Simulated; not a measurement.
A set of 12 reactions (bond dissociation), with CCSD(T)/CBS values in kJ/mol:

| reaction | ΔE |
| --- | --- |
| `[OH][Al]([OH])[SiH3]` → `[OH][Al][OH]`• + `[SiH3]`• | 312.9 |
| `O[SiH](O)S` → `[SH]`• + `O[SiH]O`• | 412.7 |
| `O[SiH](O)CCl` → `[CH2][SiH](O)O`• + Cl• | 354.6 |
| `[F][SnH2][F]` → F• + `[F][SnH2]`• | 517.2 |
| `[OH][Ge]([Cl])([Cl])[Cl]` → Cl• + `[OH][Ge]([Cl])[Cl]`• | 407.1 |
| `[CH3][SnH]([F])[SH]` → F• + `[CH3][SnH][SH]`• | 516.5 |
| `[Cl][GeH2][SeH]` → `[Cl][GeH2]`• + `[SeH]`• | 320.1 |
| `CB(Cl)O[SiH3]` → `[SiH3]O[B]Cl`• + `[CH3]`• | 461.7 |
| `FB(Cl)Br` → `Cl[B]Br`• + F• | 698.9 |
| `FCC(F)F` → `[CH2]C(F)F`• + F• | 484.9 |
| `O[SiH](F)[SiH2][SiH3]` → `O[SiH]F`• + `[SiH2][SiH3]`• | 332.7 |
| `CO[Si](S)(Cl)Cl` → `C[O]`• + `S[Si](Cl)Cl`• | 511.2 |

Computed with an electronic-structure code on PBE0-D4/def2-TZVP structures; ΔE is electronic, products minus reactants. CBS: MP2 limit from def2 TZ/QZ plus the TZ coupled-cluster correction, frozen cores. This one scheme is used for every species, atoms too. Functionals use def2-TZVPP. B3LYP here is the variant with VWN-RPA as its local correlation; programs differ in this. Open shells (•) are unrestricted, without spin–orbit coupling. Spin–orbit coupling would lower the free atoms: a little for Cl, F. def2 core potentials past Kr. Bonds to Br, Ge, Se, Sn are less sure, by a few kJ/mol each and by 10 to 20 or more in all where they break to atoms, as the def2 sets lack core-valence functions. Scalar relativity is left out up to krypton. One conformer a species, not always the lowest.

(1) Give the mean, mean absolute and largest difference (level minus CCSD(T)/CBS, kJ/mol) for: PBE-D4, PBE0-D4, B3LYP-D4, B2PLYP, PBE, r2SCAN, PBE0, HF/def2-TZVPP, MP2/def2-TZVPP, SCS-MP2/def2-TZVPP, CCSD/def2-TZVPP, MP2/def2-QZVPP, MP2/CBS(def2), CCSD/CBS(def2). (An estimate is asked.)

The largest T1 diagnostic in the set is 0.019, for `C[O]`• (customary mark 0.045).

CCSD(T)/CBS is a level of theory with its own doubt, and the functionals carry their triple-zeta basis error, so these figures describe this set and don't rank the functionals.

Answers

(1) The program gave:
```
             level    mean  mean absolute  largest
            PBE-D4   -13.5           16.9    -53.2
           PBE0-D4   -19.5           19.5    -42.8
          B3LYP-D4   -25.5           25.5    -44.0
            B2PLYP   -21.9           21.9    -31.9
               PBE   -19.7           21.6    -65.2
            r2SCAN   -27.5           27.5    -53.1
              PBE0   -24.9           24.9    -53.4
     HF/def2-TZVPP  -138.2          138.2   -187.7
    MP2/def2-TZVPP     5.5           10.2     25.5
SCS-MP2/def2-TZVPP    -3.9            6.3     12.0
   CCSD/def2-TZVPP   -25.1           25.1    -37.3
    MP2/def2-QZVPP    14.5           17.3     34.1
     MP2/CBS(def2)    21.0           22.2     40.0
    CCSD/CBS(def2)    -9.7            9.7    -15.0
```

Wall-clock times of runs on species here (2 to 12 atoms): PBE-D4/def2-TZVPP single point (30 runs), 0.45 to 7 s each on 2 to 4 threads, plus one NVIDIA H100 GPU for one of the runs; PBE0-D4/def2-TZVPP single point (30 runs), 0.35 to 7.5 s each on 2 to 4 threads, plus one NVIDIA H100 GPU for one of the runs; CCSD(T)/def2-QZVPP single point (6 runs), 4 to 32 s each on 2 threads, plus one NVIDIA H100 GPU for 2 of the runs; MP2/def2-QZVPP single point (24 runs), 4.3 to 31 s each on 2 to 4 threads, plus one NVIDIA H100 GPU for 2 of the runs; CCSD(T)/def2-TZVPP single point (30 runs), 1.1 s to 3.2 min each on 2 to 4 threads, plus one NVIDIA H100 GPU for 4 of the runs; PBE0-D4/def2-TZVP vibrational analysis (27 runs), 3.1 s to 2.8 min each on 2 to 4 threads. They ran on various AMD EPYC, Arm Neoverse and Intel Xeon processors (where recorded). Some hosts and some GPUs were shared with other jobs. The program was a development build.
